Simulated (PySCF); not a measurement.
C₃H₆AuN, singlet, geometry from GFN2-xTB (such geometries of metal compounds can be far from the true shape) (core potentials on Au); DF-PBE/def2-SVP (PySCF).

Starting point, a job that works:

Here is a job for PySCF.
```python
from pyscf import gto, scf, dft

mol = gto.M(
    atom='''
Au    0.338123   -0.008914   -0.364234
C     1.547428    0.984706   -1.669999
H     2.527226    0.519347   -1.769159
H     1.739481    2.018106   -1.385095
H     1.137504    1.028773   -2.678100
C    -2.614778   -0.230712    2.818102
N    -1.679294   -0.443917    1.809980
C    -0.896463   -0.625982    0.967688
H    -2.484626    0.773689    3.225579
H    -2.472998   -0.967325    3.611082
H    -3.620357   -0.329005    2.405548
''',
    basis='def2-svp',
    ecp={'Au': 'def2-svp'},
    charge=0,
    spin=0,
    verbose=5,
)

mf = dft.RKS(mol)
mf.xc = 'pbe'
mf = mf.density_fit(auxbasis='def2-universal-jkfit')
mf.kernel()
```

It converges to -308.08675 Eh.

Edit:
```diff
     charge=0,
-    spin=0,
+    spin=2,
 )
-mf = dft.RKS(mol)
+mf = dft.UKS(mol)
 mf.xc = 'pbe'
```

Question: What does the program do after this edit?

Answer: The spin was typed as 2, another state of the same parity. The run ends without an error, but with the wrong result: -307.91365 Eh against -308.08675 Eh for the correct input (108.6 kcal/mol). Signs: electrons (alpha, beta) 26, 24 in place of 25, 25; <S^2> 2.00 in place of 0.00.

Edit:
```diff
     atom='''
-Au    0.338123   -0.008914   -0.364234
-C     1.547428    0.984706   -1.669999
-H     2.527226    0.519347   -1.769159
-H     1.739481    2.018106   -1.385095
-H     1.137504    1.028773   -2.678100
-C    -2.614778   -0.230712    2.818102
-N    -1.679294   -0.443917    1.809980
-C    -0.896463   -0.625982    0.967688
-H    -2.484626    0.773689    3.225579
-H    -2.472998   -0.967325    3.611082
-H    -3.620357   -0.329005    2.405548
+Au    0.33812285   -0.00891436   -0.36423373
+C     1.54742819    0.98470568   -1.66999878
+H     2.52722598    0.51934748   -1.76915949
+H     1.73948091    2.01810590   -1.38509477
+H     1.13750367    1.02877346   -2.67809974
+C    -2.61477790   -0.23071187    2.81810239
+N    -1.67929409   -0.44391716    1.80998007
+N    -1.67929409   -0.44391716    1.80998007
+C    -0.89646282   -0.62598233    0.96768791
+H    -2.48462638    0.77368922    3.22557883
+H    -2.47299843   -0.96732472    3.61108246
+H    -3.62035716   -0.32900520    2.40554756
 ''',
```

Question: What happens when this is run?

Answer: The line of atom 7 was pasted twice. The program stops before any SCF cycle: `RuntimeError: Electron number 57 and spin 0 are not consistent`.

Edit:
```diff
     atom='''
-Au    0.338123   -0.008914   -0.364234
-C     1.547428    0.984706   -1.669999
-H     2.527226    0.519347   -1.769159
-H     1.739481    2.018106   -1.385095
-H     1.137504    1.028773   -2.678100
-C    -2.614778   -0.230712    2.818102
-N    -1.679294   -0.443917    1.809980
-C    -0.896463   -0.625982    0.967688
-H    -2.484626    0.773689    3.225579
-H    -2.472998   -0.967325    3.611082
-H    -3.620357   -0.329005    2.405548
+Au    0.33812285   -0.00891436   -0.36423373
+C     1.54742819    0.98470568   -1.66999878
+H     2.52722598    0.51934748   -1.76915949
+H     1.73948091    2.01810590   -1.38509477
+H     1.13750367    1.02877346   -2.67809974
+C    -2.61477790   -0.23071187    2.81810239
+N    -1.67929409   -0.44391716    1.80998007
+C    -0.89646282   -0.62598233    0.96768791
+H    -2.48462638    0.77368922    3.22557883
+H    -2.59351098   -0.34120380    2.93704940
+H    -3.62035716   -0.32900520    2.40554756
 ''',
```

Question: What happens when this is run?

Answer: Atom 10 was placed far too close to atom 6. The run ends without an error, but with the wrong result: -298.21412 Eh against -308.08675 Eh for the correct input (9.87 Eh). Signs: nuclear repulsion 224.43 Eh in place of 206.40 Eh.

Edit:
```diff
     spin=0,
+    max_memory=4,
 )
```

Question: What happens when this is run?

Answer: max_memory was typed in GB, but PySCF reads MB. The program accepts it and gives the same energy as the correct input, -308.08675 Eh, so here the slip does no harm.
